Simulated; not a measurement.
Trial structure: TaO, multiplicity 4.

```xyz
2

Ta    -0.0157    -0.0391    -1.0778
O      0.0157     0.0391     1.0778
```
Charge 0, spin multiplicity 4.

Question: Does this structure survive relaxation with PBE/def2-TZVP with def2 ECPs, unrestricted, and what comes out?

Answer: After 5 energy evaluations the energy has fallen by 56.4 kcal/mol and the intended bonds are there. The end point (C∞v): minimum.

Final geometry:
```xyz
2

Ta    -0.0125    -0.0311    -0.8569
O      0.0125     0.0311     0.8569
```

At this level the state lies 5.31 kcal/mol above the end found at multiplicity 2, a state with doubts of its own. At the end point <S²> = 3.77. Spin–orbit coupling is left out, which matters for heavy atoms. Bonds are judged by distance (1.2 times the sum of covalent radii, 1.32 for bridging hydrogen, 1.5 where pieces are held stiffly; atoms across a flat four-ring of two O, N, S or halogen bridges, and doubly bridged s-block atoms, are not joined).
